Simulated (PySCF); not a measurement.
Computed with PySCF 2.14.0 with M06-2X/def2-TZVP // B3LYP-D3(BJ)/def2-SVP. Gas-phase values, no solvent. One relaxed conformer stands for a flexible species; it need not be the lowest. Excitations are Tamm–Dancoff values on a coarser integration grid. The basis has no diffuse functions, so Rydberg states are missing or too high.

Reference species (SMILES): `C[N]([Al]([N](C)C)[N](C)C)C` (neutral, multiplicity 1).

S1 oscillator strength: 0.001
T1 excitation (TDA): 4.89 eV

Changed species: `[I][Al]([I])[I]` (3 of 3 N(CH3)2 replaced by I; the reference has 0 of 3 N(CH3)2 replaced by I).

Predict the effect on the S1 oscillator strength and T1 excitation (TDA).

the S1 oscillator strength is nearly the same; the T1 excitation (TDA) drops by 0.36 eV, to 4.53 eV.
